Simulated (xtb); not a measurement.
xtb was given this input:
```
$ xtb mol.xyz --gfn 1 --chrg -1 --uhf 1 --json

# file mol.xyz
6

B     -1.23168269    -0.14355173    -0.44830487
H     -1.75682116    -0.54712582     0.58014082
H     -1.61456931     0.98335581    -0.71417730
H     -1.47745118    -0.89102625    -1.38148987
O      1.10898769     0.14207530     0.67742759
C      0.35589228     0.00599207    -0.27706167
```

Q: What does this run give for the partial charges in atom order, total energy?

A: 
```
Item                                                                               Value
-----------------------------  ---------------------------------------------------------
partial charges in atom order  B1 -0.19, H2 -0.14, H3 -0.14, H4 -0.17, O5 -0.55, C6 0.18
total energy                                                                  -9.9392 Eh
```
